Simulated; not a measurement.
A short molecular-dynamics run on Ni(dadMe)Me2 (C6H14N2Ni).

```yaml
crystal:
  periodic: [false, false, false]
  atoms:
    - {symbol: Ni, position_ang: [-0.417306, -0.420371, -0.028224]}
    - {symbol: N, position_ang: [1.523578, -0.277177, -0.036623]}
    - {symbol: C, position_ang: [2.477947, -1.362180, 0.057316]}
    - {symbol: C, position_ang: [1.967493, 0.958494, 0.054412]}
    - {symbol: C, position_ang: [0.951963, 1.974188, 0.003292]}
    - {symbol: N, position_ang: [-0.284206, 1.526387, 0.003041]}
    - {symbol: C, position_ang: [-1.370202, 2.474818, -0.126422]}
    - {symbol: H, position_ang: [2.214650, -2.014661, 0.914653]}
    - {symbol: H, position_ang: [3.522575, -1.003552, 0.180525]}
    - {symbol: H, position_ang: [2.415318, -1.999769, -0.847996]}
    - {symbol: H, position_ang: [3.041083, 1.199291, 0.172761]}
    - {symbol: H, position_ang: [1.195064, 3.052505, -0.045698]}
    - {symbol: H, position_ang: [-1.019204, 3.529175, -0.118674]}
    - {symbol: H, position_ang: [-1.913956, 2.284190, -1.075217]}
    - {symbol: H, position_ang: [-2.106728, 2.325001, 0.688169]}
    - {symbol: C, position_ang: [-2.295324, -0.472777, 0.369804]}
    - {symbol: H, position_ang: [-2.470711, 0.229270, 1.215479]}
    - {symbol: H, position_ang: [-2.716071, -1.460122, 0.642876]}
    - {symbol: H, position_ang: [-2.855009, -0.101736, -0.518768]}
    - {symbol: C, position_ang: [-0.477095, -2.315715, -0.333573]}
    - {symbol: H, position_ang: [0.301245, -2.566454, -1.087993]}
    - {symbol: H, position_ang: [-1.448374, -2.707219, -0.695580]}
    - {symbol: H, position_ang: [-0.236722, -2.851567, 0.612459]}
basis:
  gaussian: {orbitals: "6-31G*"}
hamiltonian: {xc: {name: BLYP}}
md: {timestep: 2 fs, n_steps: 12, ensemble: nve, temperature: 300, initial_velocities: maxwell_boltzmann, seed: 5}
scf: {omitted_lower_state_checks: [starts]}
```

```sh
$ dft run in.yaml --threads 4 --pin off --events-out ev --progress --plain --max-ram 9574MiB
```

```
step  time (fs)  potential energy (eV)  kinetic (eV)  T (K)  conserved (eV)
   0        0.0            -50465.9058        0.8143    300     -50465.0915
   1        2.0            -50465.5236        0.5405    199     -50464.9831
   2        4.0            -50465.5738        0.5316    196     -50465.0422
   3        6.0            -50465.5368        0.4797    177     -50465.0570
   4        8.0            -50465.2474        0.2816    104     -50464.9658
   5       10.0            -50465.6201        0.5378    198     -50465.0823
   6       12.0            -50465.4007        0.3913    144     -50465.0094
   7       14.0            -50465.3930        0.3691    136     -50465.0239
   8       16.0            -50465.5158        0.4478    165     -50465.0680
   9       18.0            -50465.2206        0.2455     90     -50464.9751
  10       20.0            -50465.5279        0.4673    172     -50465.0605
  11       22.0            -50465.5221        0.4792    177     -50465.0429
  12       24.0            -50465.4203        0.4187    154     -50465.0016
```

Velocities are drawn at the set temperature; a run this short doesn't reach equilibrium. The conserved energy moves by 0.13 eV, a sign that the time step is too long.

The 6-31G sets use Cartesian d functions. The restricted singlet is unstable towards broken spin symmetry in Hartree–Fock (as tested in another run); at RKS BLYP/6-31G* this wasn't settled.

Frames (Å, forces in eV/Å):

```xyz
23
time=0.0 fs
Ni   -0.417   -0.420   -0.028    0.028    0.014   -0.008
N     1.524   -0.277   -0.037   -0.639   -0.004   -0.019
C     2.478   -1.362    0.057    0.465   -0.580    0.044
C     1.967    0.958    0.054    0.473    0.312    0.019
C     0.952    1.974    0.003    0.308    0.491    0.015
N    -0.284    1.526    0.003   -0.006   -0.650    0.030
C    -1.370    2.475   -0.126   -0.554    0.461   -0.086
H     2.215   -2.015    0.915    0.076    0.144   -0.129
H     3.523   -1.004    0.181   -0.175   -0.065   -0.018
H     2.415   -2.000   -0.848    0.057    0.150    0.151
H     3.041    1.199    0.173   -0.262   -0.051   -0.036
H     1.195    3.053   -0.046   -0.048   -0.250    0.018
H    -1.019    3.529   -0.119   -0.067   -0.171    0.000
H    -1.914    2.284   -1.075    0.119    0.065    0.144
H    -2.107    2.325    0.688    0.173    0.069   -0.132
C    -2.295   -0.473    0.370   -0.005    0.082    0.055
H    -2.471    0.229    1.215   -0.066   -0.139   -0.135
H    -2.716   -1.460    0.643    0.062    0.214   -0.059
H    -2.855   -0.102   -0.519   -0.020   -0.076    0.186
C    -0.477   -2.316   -0.334    0.094   -0.003   -0.048
H     0.301   -2.566   -1.088   -0.161   -0.060    0.127
H    -1.448   -2.707   -0.696    0.206    0.052    0.064
H    -0.237   -2.852    0.612   -0.055   -0.006   -0.184
23
time=2.0 fs
Ni   -0.416   -0.415   -0.032    0.074   -0.279    0.151
N     1.524   -0.271   -0.035   -0.667   -0.393    0.148
C     2.472   -1.369    0.059    0.320   -0.418    1.933
C     1.967    0.962    0.044    1.822    0.415    0.356
C     0.945    1.974    0.003    0.617    1.243   -0.118
N    -0.288    1.525    0.010    0.062   -0.741   -0.177
C    -1.376    2.483   -0.120    1.273   -0.196   -2.391
H     2.239   -2.089    0.933    0.037    1.019   -1.083
H     3.515   -1.038    0.192    0.058    0.227    0.064
H     2.429   -1.934   -0.838   -0.130   -0.904   -1.142
H     3.093    1.177    0.193   -1.583   -0.081   -0.238
H     1.177    3.077   -0.064   -0.096   -0.897    0.087
H    -0.999    3.498   -0.104    0.112    0.731   -0.128
H    -1.921    2.278   -1.079    0.182    0.217    0.546
H    -2.002    2.329    0.679   -2.096   -0.292    2.089
C    -2.288   -0.485    0.368   -0.036    1.345   -1.001
H    -2.504    0.205    1.209   -0.034    0.139   -0.192
H    -2.716   -1.428    0.638   -0.329   -0.982    0.098
H    -2.819   -0.119   -0.588    0.322   -0.318    1.078
C    -0.481   -2.326   -0.322    0.264   -0.363    1.112
H     0.249   -2.586   -1.100    0.345   -0.096   -0.066
H    -1.448   -2.689   -0.695   -0.121   -0.094    0.180
H    -0.219   -2.917    0.649   -0.396    0.720   -1.307
23
time=4.0 fs
Ni   -0.415   -0.410   -0.035    0.148   -0.540    0.293
N     1.522   -0.266   -0.034   -0.621   -0.611    0.282
C     2.467   -1.378    0.068    0.372   -0.460    0.971
C     1.972    0.967    0.036    1.344    0.212    0.471
C     0.939    1.977    0.002    0.721    0.739   -0.165
N    -0.291    1.522    0.016    0.140   -0.668   -0.387
C    -1.377    2.490   -0.121    0.641   -0.615   -0.324
H     2.264   -2.124    0.911   -0.282    0.946   -0.896
H     3.510   -1.063    0.206    0.195    0.407    0.093
H     2.438   -1.903   -0.872   -0.129   -0.701   -0.613
H     3.085    1.152    0.205   -1.247    0.151   -0.246
H     1.155    3.066   -0.080    0.038   -0.481    0.093
H    -0.974    3.495   -0.095    0.008    0.765   -0.195
H    -1.920    2.279   -1.062   -0.119    0.183    0.294
H    -1.977    2.323    0.751   -1.157    0.105    0.513
C    -2.281   -0.493    0.362   -0.152    0.936   -0.844
H    -2.539    0.187    1.195    0.013    0.344   -0.172
H    -2.729   -1.434    0.638   -0.154   -0.822   -0.040
H    -2.770   -0.148   -0.616    0.140   -0.209    0.996
C    -0.483   -2.337   -0.306    0.317   -0.256    0.748
H     0.211   -2.610   -1.115    0.474   -0.017   -0.009
H    -1.453   -2.675   -0.688   -0.300   -0.153    0.259
H    -0.216   -2.956    0.635   -0.390    0.745   -1.124
23
time=6.0 fs
Ni   -0.413   -0.406   -0.038    0.244   -0.782    0.424
N     1.518   -0.262   -0.031   -0.477   -0.677    0.355
C     2.464   -1.388    0.079    0.816    0.231   -1.833
C     1.982    0.973    0.028   -0.902   -0.233    0.276
C     0.936    1.983    0.000    0.643   -0.642   -0.123
N    -0.294    1.518    0.021    0.175   -0.399   -0.534
C    -1.377    2.496   -0.123    0.182   -0.191    2.527
H     2.279   -2.123    0.854   -0.764   -0.157    0.376
H     3.513   -1.073    0.223    0.014    0.367    0.037
H     2.442   -1.900   -0.929   -0.032    0.029    0.844
H     3.029    1.133    0.207    0.718    0.540    0.024
H     1.135    3.038   -0.091    0.262    0.664    0.029
H    -0.949    3.521   -0.093   -0.407   -0.086   -0.214
H    -1.924    2.288   -1.033   -0.534    0.035   -0.303
H    -1.996    2.320    0.841    0.206    0.557   -1.624
C    -2.274   -0.498    0.354   -0.336   -0.487    0.496
H    -2.574    0.181    1.175    0.090    0.331   -0.193
H    -2.747   -1.472    0.635    0.410    0.281   -0.319
H    -2.716   -0.185   -0.606   -0.430    0.170   -0.067
C    -0.485   -2.349   -0.289    0.001    0.439   -1.133
H     0.190   -2.634   -1.130    0.232    0.163    0.292
H    -1.469   -2.666   -0.671   -0.118   -0.087    0.322
H    -0.228   -2.965    0.578    0.005   -0.067    0.339
23
time=8.0 fs
Ni   -0.411   -0.402   -0.041    0.294   -1.006    0.544
N     1.513   -0.261   -0.028   -0.204   -0.623    0.334
C     2.463   -1.398    0.084    1.138    1.290   -3.206
C     1.988    0.978    0.022   -2.484   -0.596    0.104
C     0.935    1.986   -0.002    0.551   -1.131   -0.125
N    -0.296    1.512    0.025    0.214   -0.011   -0.598
C    -1.376    2.501   -0.116    0.035    0.155    2.814
H     2.264   -2.128    0.811   -0.999   -1.031    1.316
H     3.516   -1.068    0.242   -0.261    0.178    0.006
H     2.445   -1.894   -0.954    0.045    0.252    1.284
H     3.001    1.134    0.210    2.035    0.718    0.239
H     1.125    3.034   -0.102    0.303    0.929    0.023
H    -0.939    3.543   -0.099   -0.589   -0.622   -0.191
H    -1.949    2.298   -1.016   -0.411    0.019   -0.228
H    -2.008    2.339    0.870    0.546    0.586   -1.982
C    -2.269   -0.504    0.348   -0.310   -1.077    1.532
H    -2.605    0.189    1.147    0.170    0.193   -0.213
H    -2.750   -1.498    0.621    0.627    0.769   -0.328
H    -2.678   -0.216   -0.598   -0.851    0.455   -1.081
C    -0.486   -2.359   -0.275   -0.467    1.309   -2.754
H     0.179   -2.651   -1.134    0.034    0.264    0.420
H    -1.490   -2.661   -0.641    0.133   -0.028    0.291
H    -0.240   -2.978    0.534    0.449   -0.992    1.799
23
time=12.0 fs
Ni   -0.407   -0.396   -0.045    0.146   -1.300    0.672
N     1.503   -0.262   -0.018    0.480   -0.305    0.020
C     2.469   -1.406    0.071   -0.604    0.327    1.458
C     1.984    0.983    0.011    0.917   -0.244    0.775
C     0.939    1.986   -0.007    0.270    0.567   -0.290
N    -0.299    1.501    0.028    0.233    0.761   -0.421
C    -1.374    2.511   -0.083    0.671   -0.451   -2.062
H     2.143   -2.207    0.832    0.304    1.270   -0.822
H     3.491   -1.046    0.282   -0.019   -0.080    0.154
H     2.457   -1.868   -0.888    0.091   -0.737   -1.133
H     3.097    1.202    0.227   -1.537   -0.165   -0.444
H     1.132    3.092   -0.116   -0.021   -0.938    0.216
H    -0.978    3.526   -0.131    0.182    0.369   -0.114
H    -2.022    2.323   -0.986    0.561    0.034    0.479
H    -1.990    2.431    0.748   -1.491   -0.182    1.928
C    -2.261   -0.524    0.346   -0.418    1.386   -1.186
H    -2.647    0.221    1.069    0.166   -0.004    0.012
H    -2.694   -1.481    0.565   -0.249   -0.779    0.370
H    -2.685   -0.235   -0.679    0.104   -0.171    0.731
C    -0.493   -2.370   -0.268    0.180   -0.304    0.705
H     0.161   -2.660   -1.103    0.256   -0.004   -0.206
H    -1.515   -2.655   -0.555    0.016   -0.174   -0.095
H    -0.224   -3.077    0.606   -0.237    1.124   -0.749
23
time=14.0 fs
Ni   -0.405   -0.394   -0.047    0.055   -1.376    0.682
N     1.499   -0.265   -0.013    0.726   -0.097   -0.210
C     2.472   -1.408    0.067   -1.233    0.289    1.454
C     1.984    0.984    0.009    0.651   -0.224    0.697
C     0.942    1.987   -0.011   -0.007    0.129   -0.208
N    -0.299    1.498    0.027    0.172    1.040   -0.262
C    -1.371    2.515   -0.072    0.032   -0.636   -1.322
H     2.087   -2.194    0.813    0.583    1.138   -0.727
H     3.473   -1.038    0.310    0.249   -0.138    0.186
H     2.468   -1.884   -0.890    0.146   -0.548   -1.033
H     3.085    1.235    0.216   -1.348   -0.345   -0.405
H     1.136    3.081   -0.112    0.002   -0.600    0.179
H    -0.996    3.524   -0.154    0.475    0.686   -0.043
H    -2.033    2.338   -0.945    0.393   -0.191   -0.054
H    -2.038    2.476    0.748   -0.746   -0.239    1.481
C    -2.260   -0.530    0.342   -0.454    1.588   -1.699
H    -2.657    0.239    1.028    0.123   -0.095    0.194
H    -2.669   -1.497    0.551   -0.375   -0.739    0.506
H    -2.693   -0.248   -0.697    0.281   -0.303    0.952
C    -0.496   -2.376   -0.264    0.319   -0.305    1.182
H     0.164   -2.661   -1.091    0.198   -0.095   -0.315
H    -1.524   -2.660   -0.513   -0.012   -0.213   -0.289
H    -0.224   -3.083    0.624   -0.230    1.274   -0.946
23
time=16.0 fs
Ni   -0.403   -0.393   -0.048   -0.011   -1.417    0.668
N     1.498   -0.267   -0.009    0.865    0.138   -0.447
C     2.470   -1.410    0.068   -0.825    0.641   -0.789
C     1.987    0.984    0.010   -1.200   -0.478    0.319
C     0.945    1.989   -0.016   -0.305   -1.126   -0.038
N    -0.299    1.498    0.026    0.116    1.183   -0.133
C    -1.368    2.517   -0.065   -1.042    0.200    0.985
H     2.053   -2.137    0.766    0.213   -0.115    0.347
H     3.464   -1.035    0.344    0.185   -0.262    0.087
H     2.484   -1.922   -0.931    0.173    0.357    0.479
H     3.022    1.255    0.190    0.452   -0.138   -0.082
H     1.141    3.047   -0.101    0.150    0.553    0.072
H    -0.997    3.549   -0.179    0.272   -0.024    0.149
H    -2.030    2.347   -0.907   -0.079   -0.422   -0.721
H    -2.115    2.512    0.804    1.170   -0.222   -0.501
C    -2.259   -0.531    0.333   -0.631    0.298   -0.979
H    -2.663    0.253    0.995    0.101   -0.167    0.349
H    -2.658   -1.541    0.555   -0.011    0.523    0.338
H    -2.690   -0.272   -0.680    0.048   -0.199    0.270
C    -0.498   -2.382   -0.257    0.237    0.332    0.099
H     0.174   -2.665   -1.092   -0.136   -0.035   -0.040
H    -1.534   -2.674   -0.482    0.142   -0.155   -0.404
H    -0.232   -3.040    0.607    0.118    0.536   -0.026
23
time=18.0 fs
Ni   -0.401   -0.394   -0.048   -0.091   -1.406    0.623
N     1.498   -0.269   -0.005    0.876    0.323   -0.656
C     2.465   -1.409    0.066    0.140    1.420   -2.136
C     1.985    0.983    0.011   -2.745   -0.782   -0.015
C     0.947    1.987   -0.021   -0.466   -1.462    0.069
N    -0.299    1.501    0.024    0.043    1.150   -0.005
C    -1.368    2.520   -0.054   -1.245    0.897    1.251
H     2.026   -2.084    0.733   -0.379   -1.426    1.423
H     3.462   -1.042    0.382   -0.086   -0.363   -0.075
H     2.508   -1.946   -0.954    0.104    0.789    1.138
H     2.976    1.269    0.160    2.122    0.167    0.179
H     1.152    3.034   -0.088    0.185    0.948    0.028
H    -0.987    3.572   -0.198   -0.015   -0.712    0.303
H    -2.029    2.339   -0.897   -0.120   -0.399   -0.640
H    -2.147    2.539    0.841    1.786   -0.281   -1.137
C    -2.261   -0.531    0.321   -0.351   -0.559    0.346
H    -2.666    0.261    0.975    0.119   -0.210    0.377
H    -2.648   -1.565    0.573    0.160    1.170    0.197
H    -2.686   -0.303   -0.652   -0.464    0.048   -0.932
C    -0.499   -2.388   -0.249   -0.157    1.409   -1.706
H     0.179   -2.671   -1.094   -0.351    0.019    0.218
H    -1.538   -2.693   -0.467    0.286   -0.080   -0.404
H    -0.236   -2.977    0.588    0.650   -0.662    1.553
23
time=20.0 fs
Ni   -0.399   -0.395   -0.049   -0.226   -1.319    0.544
N     1.501   -0.271   -0.004    0.715    0.304   -0.795
C     2.461   -1.404    0.057   -0.235    0.506   -0.297
C     1.974    0.979    0.012   -0.588   -0.231    0.126
C     0.948    1.981   -0.025   -0.403   -0.074    0.097
N    -0.298    1.508    0.023   -0.068    0.916    0.135
C    -1.372    2.525   -0.040   -0.962    0.662   -0.165
H     1.986   -2.086    0.754    0.274   -0.570    0.366
H     3.457   -1.063    0.417   -0.183   -0.270   -0.164
H     2.535   -1.939   -0.933   -0.004    0.547    0.602
H     3.011    1.290    0.137    0.380   -0.345   -0.032
H     1.170    3.058   -0.073   -0.026   -0.124    0.048
H    -0.978    3.568   -0.206   -0.087   -0.656    0.285
H    -2.033    2.316   -0.910    0.268   -0.125    0.097
H    -2.111    2.555    0.834    1.195   -0.333   -0.555
C    -2.264   -0.533    0.309   -0.107   -0.164    0.531
H    -2.663    0.260    0.969    0.138   -0.176    0.245
H    -2.632   -1.545    0.599    0.017    0.684    0.213
H    -2.699   -0.333   -0.659   -0.547    0.088   -1.010
C    -0.501   -2.389   -0.247   -0.043    1.186   -1.134
H     0.171   -2.676   -1.088   -0.180   -0.039    0.166
H    -1.532   -2.716   -0.467    0.228   -0.072   -0.272
H    -0.214   -2.939    0.629    0.441   -0.395    0.971
23
time=24.0 fs
Ni   -0.395   -0.399   -0.048   -0.520   -1.027    0.322
N     1.513   -0.271   -0.008   -0.068    0.003   -0.761
C     2.449   -1.390    0.046   -0.713   -0.426    2.944
C     1.954    0.970    0.016    1.978    0.325    0.024
C     0.946    1.971   -0.033   -0.251    1.111    0.259
N    -0.298    1.527    0.021   -0.158    0.036    0.238
C    -1.385    2.539   -0.021    1.252   -1.037   -2.737
H     1.961   -2.116    0.793    0.802    0.535   -1.033
H     3.430   -1.126    0.469    0.162    0.261   -0.089
H     2.587   -1.894   -0.879   -0.085   -0.491   -1.292
H     3.062    1.277    0.084   -1.330   -0.615   -0.038
H     1.196    3.061   -0.039   -0.144   -0.592   -0.053
H    -0.963    3.515   -0.196    0.232    0.873   -0.073
H    -2.006    2.266   -0.908   -0.042    0.235    0.465
H    -1.973    2.551    0.836   -1.252   -0.242    1.949
C    -2.271   -0.534    0.287   -0.331    1.144   -1.227
H    -2.644    0.246    0.978    0.071    0.209   -0.134
H    -2.610   -1.472    0.680   -0.320   -0.828    0.254
H    -2.769   -0.389   -0.742    0.274   -0.132    1.074
C    -0.504   -2.382   -0.247    0.636    0.277    1.382
H     0.150   -2.695   -1.067    0.460   -0.147   -0.139
H    -1.500   -2.770   -0.490   -0.097   -0.042    0.149
H    -0.147   -2.877    0.753   -0.555    0.571   -1.484
```

It took 39 s on 4 threads of Intel Xeon 6975P-C on a shared host.
